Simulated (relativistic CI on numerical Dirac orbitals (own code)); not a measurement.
One change at a time: Ra XXX

Base calculation: Dirac-Coulomb-Breit CI, orbitals from a KLI potential per configuration, QED by a radiative potential, unscaled Slater integrals.

Configuration list (outside the closed core [Ar] 3d10): 4s²4p⁶4d¹⁰4f¹³, 4s²4p⁶4d¹⁰4f¹²5s, 4s²4p⁶4d¹⁰4f¹¹5s², 4s²4p⁶4d⁹4f¹⁴, 4s²4p⁶4d¹⁰4f¹²5p, 4s²4p⁶4d¹⁰4f¹¹5s5p, 4s²4p⁶4d¹⁰4f¹¹5p², 4s²4p⁶4d¹⁰4f¹²5d, 4s²4p⁶4d¹⁰4f¹¹5s5d, 4s²4p⁵4d¹⁰4f¹⁴, 4s²4p⁶4d⁹4f¹²5s², 4s²4p⁶4d¹⁰4f¹²6s, 4s4p⁶4d¹⁰4f¹⁴, 4s²4p⁶4d⁹4f¹³5p, 4s²4p⁶4d⁸4f¹⁴5s, 4s²4p⁶4d¹⁰4f¹²5g. Levels of other configurations are missing.

Variants: (1) configuration mixing switched off; (2) only the first 3 configurations. Shifts of the energy above 4s²4p⁶4d¹⁰4f¹³ ²F°7/2, in cm⁻¹, for the lowest level and the first level of each name with at least 55 % of one term (blank where a level changes its place among those of its configuration and J or its character, or is not in the variant):

```
                  Level     Base   Δ(1)   Δ(2)
  4s²4p⁶4d¹⁰4f¹³ ²F°7/2        0      0      0
  4s²4p⁶4d¹⁰4f¹³ ²F°5/2    68614     +5     +3
4s²4p⁶4d¹⁰4f¹²5s ⁴H13/2   969517  +2431  +2532
4s²4p⁶4d¹⁰4f¹²5s ²H11/2   981193  +2525  +2626
 4s²4p⁶4d¹⁰4f¹²5s ⁴F9/2   983931  +3539  +3640
 4s²4p⁶4d¹⁰4f¹²5s ⁴H9/2  1039175  +2737  +2838
4s²4p⁶4d¹⁰4f¹²5s ⁴H11/2  1040503  +2180  +2281
 4s²4p⁶4d¹⁰4f¹²5s ⁴F7/2  1050197  +3542  +3643
 4s²4p⁶4d¹⁰4f¹²5s ⁴F5/2  1058719  +3777  +3878
 4s²4p⁶4d¹⁰4f¹²5s ²F7/2  1060480  +3172  +3273
 4s²4p⁶4d¹⁰4f¹²5s ⁴P1/2  1086266  +8022  +8122
 4s²4p⁶4d¹⁰4f¹²5s ⁴P5/2  1092542  +5048  +5149
4s²4p⁶4d¹⁰4f¹²5s ²I13/2  1107633  +2683  +2784
4s²4p⁶4d¹⁰4f¹²5s ²I11/2  1108021  +3120  +3221
```

At this charge energies of transitions that change n are usually good to better than 1 %, and those within a shell (Δn = 0) to a few per cent.

Ionisation energy from the two ground configurations alone: base 1077.13 eV. The NIST ASD value (theoretical) is 1040 eV. The gap of more than 2 % comes from missing correlation, or from a tabulated value that is itself an estimate.

LS names give the leading component of a level, which can be under half, so a name can repeat, a term be missing and a line seem to break the LS rules.

Time and hardware: 3 timed runs behind this took 0.29 to 3.1 s of wall time each, on one thread (processor not recorded).
